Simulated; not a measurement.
A set of 12 reactions (substitution), with CCSD(T)/CBS values in kJ/mol:

```json
{"reaction": "`N=[CH][GeH2][SH]` + `NCS` → `N=CNCS` + `[SH][GeH3]`", "ΔE": "-45.7"}
{"reaction": "`CC(O)(F)CO` + `NC=C=O` → `O=C=CNCO` + `CC(O)F`", "ΔE": "41.8"}
{"reaction": "`FCSS` + NH₃ → `NCSS` + H–F", "ΔE": "-27.1"}
{"reaction": "`[CH3][In]([SH])[SH]` + `[SiH3]OBS` → `CSBO[SiH3]` + `[SH][InH][SH]`", "ΔE": "40.2"}
{"reaction": "`CN1CCC1` + `OB[SiH3]` → `COB[SiH3]` + `C1CNC1`", "ΔE": "36.4"}
{"reaction": "`C=C(N)SBO` + HCl → `C=C(N)Cl` + `OBS`", "ΔE": "35.2"}
{"reaction": "`BC[SiH](C)Cl` + NH₃ → `C[SiH](Cl)CN` + BH₃", "ΔE": "121.2"}
{"reaction": "`C#CC[SiH3]` + `CN[SiH2]F` → `C#CN(C)[SiH2]F` + `C[SiH3]`", "ΔE": "26.4"}
{"reaction": "`FC(F)=CC(F)F` + `OC(F)CF` → `FCC(F)OC(F)F` + `C=C(F)F`", "ΔE": "5.0"}
{"reaction": "`CCN` + `[OH][Ga]([SH])[SH]` → `C[O][Ga]([SH])[SH]` + CH₃NH₂", "ΔE": "65.5"}
{"reaction": "`[SiH3]C[AsH2]` + `OCF` → `FCOC[SiH3]` + `[AsH3]`", "ΔE": "77.5"}
{"reaction": "`F/C=C\\S` + HBr → `F/C=C/Br` + H₂S", "ΔE": "23.1"}
```

Isolated molecules relaxed with PBE0-D4/def2-TZVP; ΔE leaves out vibrations. CCSD(T)/CBS is the MP2 limit (def2-TZVPP, def2-QZVPP) plus CCSD(T) − MP2 in def2-TZVPP, frozen cores. This one scheme is used for every species. Double bonds are as drawn, so ΔE can hold a change between cis and trans. Functionals use def2-TZVPP. B3LYP here is the variant with VWN-RPA as its local correlation; programs differ in this. def2 core potentials past Kr. For As, Br, Ga, Ge, In outer-core shells are correlated without core-valence functions, which leaves a few kJ/mol of doubt a bond. Scalar relativity is left out up to krypton. Each species was taken in one conformer, which may not be the lowest.

Give the mean, mean absolute and largest difference (level minus CCSD(T)/CBS, kJ/mol) for: PBE-D4, r2SCAN-D4, PBE0-D4, B3LYP-D4, ωB97M-V, PBE, r2SCAN, PBE0, HF/def2-TZVPP, MP2/def2-TZVPP, SCS-MP2/def2-TZVPP, CCSD/def2-TZVPP, MP2/def2-QZVPP, SCS-MP2/def2-QZVPP. (Best estimate.)

Computed: 
```csv
level,mean,mean absolute,largest
PBE-D4,-3.1,5.8,-15.8
r2SCAN-D4,-2.9,6.2,-18.6
PBE0-D4,-2.8,4.2,-15.2
B3LYP-D4,-4.3,6.1,-11.8
ωB97M-V,-2.0,4.0,10.0
PBE,-3.4,6.6,-13.6
r2SCAN,-2.9,6.4,-18.0
PBE0,-3.0,4.9,-13.5
HF/def2-TZVPP,-7.2,10.5,-20.9
MP2/def2-TZVPP,0.7,3.6,8.7
SCS-MP2/def2-TZVPP,-1.4,2.4,-5.2
CCSD/def2-TZVPP,-1.5,2.6,4.7
MP2/def2-QZVPP,1.3,3.8,9.9
SCS-MP2/def2-QZVPP,-0.8,1.7,-3.8
```

The largest T1 diagnostic in the set is 0.015, for `NC=C=O` (customary mark 0.02).

CCSD(T)/CBS is a level of theory with its own doubt, and the functionals carry their triple-zeta basis error, so these figures describe this set and don't rank the functionals.

Wall-clock times of runs on species here (2 to 14 atoms): PBE-D4/def2-TZVPP single point (47 runs), 0.2 to 11 s each on 2 to 4 threads, plus one NVIDIA H100 GPU for 2 of the runs; B3LYP-D4/def2-TZVPP single point (47 runs), 0.25 to 10 s each on 2 to 4 threads, plus one NVIDIA H100 GPU for 2 of the runs; B97M-V/def2-TZVPP single point (35 runs), 0.45 to 19 s each on 2 to 4 threads; wB97M-V/def2-TZVPP single point (47 runs), 0.55 to 25 s each on 2 to 4 threads, plus one NVIDIA H100 GPU for 2 of the runs; MP2/def2-QZVPP single point (38 runs), 4.2 to 53 s each on 2 to 4 threads, plus one NVIDIA H100 GPU for 3 of the runs; PBE0-D4/def2-TZVP vibrational analysis (35 runs), 1.2 s to 3.9 min each on 2 to 4 threads. They ran on various AMD EPYC, Arm Neoverse and Intel Xeon processors (where recorded). Some hosts and some GPUs were shared with other jobs. The program was a development build.
